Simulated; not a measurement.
Species: the arsenic ion As4+. Configuration: [Ar] 3d10 4s1 (the NIST ground configuration). Method: Dirac Kohn-Sham, PBEsol, spin-unpolarised, spherical densities, finite nucleus; Fermi nuclear charge, rms radius 4.0968 fm; computed with a radial shooting solver on a logarithmic mesh with Libxc functionals.

Unscreened Slater integrals over Kohn-Sham orbitals (hartree). Large and small components are both included. Empty in this configuration: 4p1/2.

integral            value
F0(4s1/2,4s1/2)   0.53761
F0(4s1/2,3d5/2)   0.67690
G2(4s1/2,3d5/2)  0.069115
F0(4s1/2,3d3/2)   0.67744
G2(4s1/2,3d3/2)  0.068324
F0(4s1/2,3p3/2)   0.68291
G1(4s1/2,3p3/2)  0.050573
F0(4s1/2,4p1/2)   0.50501
G1(4s1/2,4p1/2)   0.34284
F0(3d5/2,3d5/2)    1.3766
F2(3d5/2,3d5/2)   0.65030
F4(3d5/2,3d5/2)   0.40723
F0(3d5/2,3d3/2)    1.3810
F2(3d5/2,3d3/2)   0.65223
G2(3d5/2,3d3/2)   0.65113
G4(3d5/2,3d3/2)   0.40777
F0(3d5/2,3p3/2)    1.4100
F2(3d5/2,3p3/2)   0.67290
G1(3d5/2,3p3/2)   0.82004
G3(3d5/2,3p3/2)   0.50445
F0(3d5/2,4p1/2)   0.61239
G3(3d5/2,4p1/2)  0.048967
F0(3d3/2,3d3/2)    1.3855
F2(3d3/2,3d3/2)   0.65420
F0(3d3/2,3p3/2)    1.4145
F2(3d3/2,3p3/2)   0.67454
G1(3d3/2,3p3/2)   0.82088
G3(3d3/2,3p3/2)   0.50508
F0(3d3/2,4p1/2)   0.61283
G1(3d3/2,4p1/2)  0.053532
F0(3p3/2,3p3/2)    1.4576
F2(3p3/2,3p3/2)   0.72907
F0(3p3/2,4p1/2)   0.61704
G2(3p3/2,4p1/2)  0.040217
F0(4p1/2,4p1/2)   0.47857

The run behind this took 0.08 s on one thread (processor not recorded).
